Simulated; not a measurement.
The same group exchange along the group B, Al, Ga, In.

Computed with an electronic-structure code on PBE0-D4/def2-TZVP structures; ΔE is electronic, products minus reactants. CCSD(T)/CBS is the MP2 limit (def2-TZVPP, def2-QZVPP) plus CCSD(T) − MP2 in def2-TZVPP, frozen cores. This one scheme is used for every species. DFT in def2-TZVPP. def2 core potentials past Kr. For Ga, In outer-core shells are correlated without core-valence functions, which leaves a few kJ/mol of doubt a bond. Scalar relativity is left out up to krypton. One conformer a species, not always the lowest.

```tsv
reaction	PBE0-D4 (eV)	r2SCAN-D4 (eV)	ωB97M-V (eV)	B2PLYP (eV)
`COB(S)S` + `CCCF` → `CC(C)CF` + `OB(S)S`	-0.53	-0.52	-0.53	-0.49
`C[O][Al]([SH])[SH]` + `CCCF` → `CC(C)CF` + `[OH][Al]([SH])[SH]`	-0.60	-0.61	-0.62	-0.57
`C[O][Ga]([SH])[SH]` + `CCCF` → `CC(C)CF` + `[OH][Ga]([SH])[SH]`	-0.61	-0.61	-0.63	-0.58
`C[O][In]([SH])[SH]` + `CCCF` → `CC(C)CF` + `[OH][In]([SH])[SH]`	-0.65	-0.64	-0.68	-0.63
```

(1) Give the CCSD(T)/CBS values in the same order. (Best estimate.)

Largest T1 diagnostic: 0.015, for `C[O][In]([SH])[SH]`.

Answers

(1) Computed: -0.55, -0.67, -0.66, -0.69 eV.

Wall times of runs on species here (7 to 14 atoms): PBE0-D4/def2-TZVPP single point (10 runs), 1.7 to 7 s each; PBE0-D4/def2-TZVP vibrational analysis (6 runs), 71 s to 3.9 min each. They ran on 2 to 4 threads of various AMD EPYC, Arm Neoverse and Intel Xeon processors (where recorded). Some hosts were shared, and the program was a development build.
